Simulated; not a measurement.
The numbers below are computed, except where a source is named.
All-electron atom: the radium ion Ra85+ in [He] 2s1 (the NIST ground configuration).

Level of theory: Dirac Kohn-Sham, BLYP, spin-unpolarised, spherical densities, finite nucleus; Fermi nuclear charge, rms radius 5.7211 fm (a radial shooting solver on a logarithmic mesh with Libxc functionals).

Energy parts (hartree):
part                       energy
total                  -9777.8740
kinetic                12756.3067
electron-nucleus      -22642.6048
Hartree                  185.7616
exchange-correlation     -77.3375

Orbitals (lengths in bohr, moments of r in powers of bohr; r(90%) holds 90 % of the orbital's charge):
orbital  occ.  eigenvalue (hartree)      <r^2>      <r>  <1/r>  r(90%)
1s1/2       2             -4266.894  0.0002935  0.01450  113.8  0.0267
2s1/2       1             -1078.765   0.004036  0.05799  29.83  0.0911
2p1/2       0             -1070.235   0.002742  0.04675  29.73  0.0783
2p3/2       0             -943.4495   0.003743  0.05563  22.74  0.0897
3s1/2       0             -463.0559    0.02224   0.1391  12.13   0.204
3d3/2       0             -420.3115    0.01595   0.1174  10.11   0.180
3d5/2       0             -410.9332    0.01706   0.1218  9.643   0.185

The highest occupied level is 2s1/2 at -29355 eV. The electron density at the nucleus is 3.93e+06 e/bohr^3. The density falls to 0.001 e/bohr^3 at r = 0.23 bohr.

The calculation behind this needed 0.03 s of wall time on one thread (processor not recorded).
